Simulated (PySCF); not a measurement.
This PySCF input asks for the NMR shieldings of `CB(/C(=C\C)F)Br`, C4H7BBrF; the geometry comes from GFN2-xTB.

```python
import basis_set_exchange as bse
import numpy as np
from pyscf import gto, dft
from pyscf.prop import nmr

atoms = """
C     2.291386   -0.188511    0.461479
C     1.420280    0.385735   -0.596453
C     0.078135    0.378258   -0.640929
F    -0.441171    0.993977   -1.759313
B    -1.003900   -0.183043    0.312182
C    -2.530674   -0.044005   -0.040078
Br   -0.511863   -1.083769    1.887452
H     2.078381    0.258199    1.432401
H     2.130542   -1.261625    0.563861
H     3.337205   -0.016869    0.222206
H     1.924051    0.865359   -1.427635
H    -2.858780   -0.932557   -0.586850
H    -3.171547    0.024799    0.838747
H    -2.742723    0.803579   -0.689235
"""
names = dict.fromkeys(["C", "F", "B", "Br", "H"], "pcSseg-1")
basis = {el: gto.basis.parse(bse.get_basis(n, elements=[el], fmt="nwchem")) for el, n in names.items()}
mol = gto.M(atom=atoms, basis=basis, charge=0, verbose=0)
mf = dft.RKS(mol, xc="PBE0")
mf.grids.level = 2
mf.grids.alignment = dft.numint.BLKSIZE   # the property module wants whole blocks of grid points
mf.conv_tol = 1e-9
mf.kernel()

calc = nmr.RKS(mf)   # GIAO
C = mf.mo_coeff
Co = C[:, mf.mo_occ > 0]
resp = mf.gen_response(singlet=True, hermi=2)
def vind(x):   # induced exchange potential for any number of trial vectors
    d = np.einsum("pi,xij,qj->xpq", C, 2 * x.reshape(-1, C.shape[1], Co.shape[1]), Co, optimize=True)
    return np.einsum("xpq,pi,qj->xij", resp(d - d.transpose(0, 2, 1)), C, Co, optimize=True).ravel()
mo1, _ = nmr.rhf.solve_mo1(calc, with_cphf=vind)
sigma = calc.kernel(mo1)
for i, s in enumerate(sigma):   # ppm
    w = np.linalg.eigvalsh((s + s.T) / 2)
    print("%2d %-2s iso %8.1f  s11 %8.1f  s22 %8.1f  s33 %8.1f" % (i, mol.atom_pure_symbol(i), w.mean(), *w))
```

Problem. What are the results?

Solution. 
```
 0 C  iso    168.9  s11    160.4  s22    171.4  s33    174.8
 1 C  iso     41.3  s11    -61.1  s22     37.7  s33    147.3
 2 C  iso      9.8  s11    -93.1  s22     51.2  s33     71.1
 3 F  iso    283.4  s11    191.5  s22    318.2  s33    340.6
 4 B  iso     32.8  s11    -26.8  s22     22.4  s33    102.9
 5 C  iso    171.0  s11    149.3  s22    174.7  s33    189.2
 6 Br iso   2114.4  s11   1571.4  s22   2045.6  s33   2726.1
 7 H  iso     29.2  s11     24.4  s22     30.1  s33     33.0
 8 H  iso     29.2  s11     24.4  s22     30.1  s33     33.0
 9 H  iso     29.8  s11     25.0  s22     27.9  s33     36.5
10 H  iso     24.6  s11     22.0  s22     23.4  s33     28.5
11 H  iso     30.7  s11     26.9  s22     28.4  s33     36.7
12 H  iso     30.5  s11     25.7  s22     30.6  s33     35.2
13 H  iso     29.9  s11     24.9  s22     29.2  s33     35.5
```

These numbers come from an equivalent density-fitted implementation of the same equations, which agrees with the script to about 0.01 ppm for H and up to a few tenths of a ppm for heavy atoms, so last digits may differ.

Relativistic effects, spin–orbit coupling among them, are left out; they matter for Br and for the light atoms bonded to it.

Size and cost of the density-fitted run: 178 basis functions, 62 s wall time on 1 thread of an Arm Neoverse N1, shared host; peak memory 0.95 GiB.
